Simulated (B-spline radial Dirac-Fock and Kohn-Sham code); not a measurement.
Scattering functions of U⁵¹⁺

System: uranium as U⁵¹⁺ in the configuration 1s2 2s2 2p6 3s2 3p6 3d10 4s2 4p6 4d5.

These are calculated numbers from a radial B-spline solver; the model is configuration-average Dirac-Fock orbitals. f₀ is the Fourier transform of the spherical electron density, S the Waller-Hartree incoherent function, and s = sin θ/λ.

```tsv
s (Å⁻¹)	f₀	S
0	41.000	0.000
0.06	40.951	0.043
0.07	40.933	0.058
0.08	40.913	0.076
0.1	40.864	0.119
0.12	40.805	0.171
0.15	40.696	0.266
0.19	40.514	0.424
0.23	40.291	0.617
0.28	39.956	0.904
0.34	39.476	1.312
0.42	38.713	1.951
0.51	37.703	2.778
0.62	36.287	3.908
0.76	34.267	5.461
0.93	31.627	7.408
1.14	28.326	9.760
1.39	24.667	12.365
1.71	20.778	15.349
2.09	17.402	18.405
2.55	14.601	21.423
3.12	12.013	24.319
3.82	9.361	27.102
```

f₀ starts at the number of electrons, 41, and has fallen to half at s ≈ 1.74 Å⁻¹. The sum of ⟨r²⟩ over the electrons is 1.847 bohr².
